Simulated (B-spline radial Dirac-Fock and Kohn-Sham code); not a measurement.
**Hs⁴⁺: non-radiative channels of the N2 vacancy**

System: the Hs⁴⁺ ion, [Rn] 5f14 6d4 (predicted ground configuration).

These are calculated numbers from an atomic code on a B-spline grid; the model is independent-particle rates on relativistic LDA orbitals of the hole state (multipoles up to L = 3, Coulomb Auger matrix elements, transition energies from Dirac-Fock). Kinetic energies are configuration averages from the vacuum level; the two-hole energies are estimated from single-hole states.

```tsv
transition	kinetic energy (eV)	width (meV)	share (%)
N2-N4N7	20.22	4340	27.7
N2-N5N6	92.82	1900	12.1
N2-N3O3	117.5	232	1.5
N2-N5N7	124.2	415	2.6
N2-N4O1	210.0	718	4.6
N2-N3O5	293.9	153	1.0
N2-N4O2	313.8	624	4.0
N2-N5O2	413.2	513	3.3
N2-N3O6	474.1	132	0.8
N2-N4O3	478.7	540	3.4
N2-N3O7	478.8	188	1.2
N2-N6N7	595.3	221	1.4
N2-N4O4	631.9	252	1.6
N2-N4O5	655.6	309	2.0
N2-N4P1	776.2	156	1.0
N2-N6O1	786.8	135	0.9
N2-N4O6	836.2	241	1.5
N2-N4O7	840.8	449	2.9
N2-N6O2	890.4	451	2.9
N2-N7O2	918.3	670	4.3
N2-N6O4	1208.4	160	1.0
N2-N6O5	1232.7	182	1.2
N2-N7O4	1236.2	371	2.4
N2-O2O5	1539.3	127	0.8
```

Coster-Kronig rates are the weakest part of this model and often come out 1.5 to 2.5 times too large. Super-Coster-Kronig decay this fast strains the one-particle picture, and such widths tend to come out too large. The listed channels hold 86 % of the non-radiative rate. Summed by principal shells, of 15.7 eV in all: NNO 44.9 %, NNN 44.3 %, NNP 5.4 %, NOO 4.6 %, NOP 0.9 %.
